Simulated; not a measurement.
Start from `S[Si](Cl)(Cl)Cl` and change one atom or group to get `C=CS[Si](Cl)(Cl)Cl`.

PBE0-D4/def2-TZVP geometries, multiplicity 1. Each molecule was computed in one conformer, which needn't be the lowest.

```csv
property,`S[Si](Cl)(Cl)Cl`
LUMO energy (PBE0/def2-TZVPP) / eV,-0.58
size of the dipole moment (PBE/def2-TZVPP) / D,1.04
HOMO energy (PBE0/def2-TZVPP) / eV,-8.20
LUMO energy (ωB97M-V/def2-TZVPP) / eV,1.50
HOMO energy (ωB97M-V/def2-TZVPP) / eV,-10.39
HOMO–LUMO gap (ωB97M-V/def2-TZVPP) / eV,11.89
```

Q: What does the change do to each property? (Best estimate.)

A: Computed: 
```json
{"property": "LUMO energy (PBE0/def2-TZVPP) / eV", "`C=CS[Si](Cl)(Cl)Cl`": "-0.68", "shift": "-0.10"}
{"property": "size of the dipole moment (PBE/def2-TZVPP) / D", "`C=CS[Si](Cl)(Cl)Cl`": "1.42", "shift": "0.38"}
{"property": "HOMO energy (PBE0/def2-TZVPP) / eV", "`C=CS[Si](Cl)(Cl)Cl`": "-7.18", "shift": "1.02"}
{"property": "LUMO energy (ωB97M-V/def2-TZVPP) / eV", "`C=CS[Si](Cl)(Cl)Cl`": "1.38", "shift": "-0.12"}
{"property": "HOMO energy (ωB97M-V/def2-TZVPP) / eV", "`C=CS[Si](Cl)(Cl)Cl`": "-9.29", "shift": "1.10"}
{"property": "HOMO–LUMO gap (ωB97M-V/def2-TZVPP) / eV", "`C=CS[Si](Cl)(Cl)Cl`": "10.67", "shift": "-1.22"}
```

With PBE0 the HOMO rises by 1.02 eV and the LUMO falls by 0.10 eV, so the gap narrows by about 1.12 eV. PBE moves the HOMO by 0.84 eV and ωB97M-V by 1.10 eV. Dipoles are sizes alone; their direction can turn.

Positive LUMOs are unbound, so they and the gaps depend on the basis.

Wall times of runs on species here (6 to 10 atoms): PBE0-D4/def2-TZVPP single point (2 runs), 3.7 to 6 s each on 2 to 4 threads, plus one NVIDIA H100 GPU for one of the runs; PBE0-D4/def2-TZVP vibrational analysis, 98 s on 4 threads. They ran on AMD EPYC 7R13 or Arm Neoverse V1. The hosts and some GPUs were shared with other jobs. The program was a development build.
